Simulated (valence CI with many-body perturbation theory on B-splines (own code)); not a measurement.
## Bh LVIII: what the settings do

Calculated by relativistic CI+MBPT: four valence electrons over a frozen Dirac-Fock core [Kr] 4d10, radial functions for each j: 5 s, 5 p, 5 d, 5 f, 2 g, with the one-electron correlation potential Σ1, the two-electron term Σ2, the three-electron term Σ3, Breit, model QED; selected CI, second order for the rest (own B-spline code, finite nucleus).

No measured spectrum was set against this ion. As an estimate, large intervals hold to a few tenths of a per cent, small ones and those within an open d or f shell to about a per cent. Only levels of the ground parity were solved; by the run's estimate the other parity begins above the list, which can be wrong where configurations are misplaced. The start configuration was taken from a lighter ion of the sequence.

The reference run has the lowest level (4f5/2^4) J=4 and an ionisation energy of 3467.62 eV. Its largest variational space holds 9553 state functions.

Levels are named by their leading jj configuration (3d3/2^4 stands for four electrons in 3d with j = 3/2), which in mixed levels can hold well under half, so a name can repeat and another be missing. Letters in brackets count levels of one name in rising energy.

Changed runs:
A. size limit of the variational space 10000 → 6000; scale of Σ2 1 → 0
B. scale of Σ2 1 → 0.8
C. mean field of the open f shell in the denominators off → on; scale of Σ2 1 → 1.2
D. scale of Σ1 1 → 3 (bad on purpose)

Excitation energies of the reference run in cm⁻¹, and shifts in cm⁻¹:

```csv
Level,Reference,A,B,C,D
(4f5/2^4) J=2,55875,+3727,+752,-796,+75
(4f5/2^4) J=0,179114,+7643,+1537,-1637,+424
(4f5/2^3 4f7/2) J=5 [a],238160,-3642,-733,+809,+3294
(4f5/2^3 4f7/2) J=4 [a],269645,-2009,-403,+464,+3293
(4f5/2^3 4f7/2) J=1 [a],284247,-797,-157,+207,+3368
(4f5/2^3 4f7/2) J=6 [a],289445,-2634,-532,+610,+3454
(4f5/2^3 4f7/2) J=7,296596,-2085,-426,+507,+3390
(4f5/2^3 4f7/2) J=3 [a],299417,-939,-186,+236,+3388
(4f5/2^3 4f7/2) J=8,301474,-2010,-415,+505,+3355
(4f5/2^3 4f7/2) J=2 [a],303392,+268,+55,-18,+3400
(4f5/2^3 4f7/2) J=3 [b],311194,+994,+202,-178,+3424
(4f5/2^3 4f7/2) J=2 [b],325057,-150,-24,+46,+3508
Ionisation energy (eV),3467.62,-11.67,-2.35,+2.66,+8.08
```

Time and hardware: 5 timed runs behind this took 77 to 79 s of wall time each (median 78 s), on one thread of Arm Neoverse N1. The hosts were shared, so the times are rough.
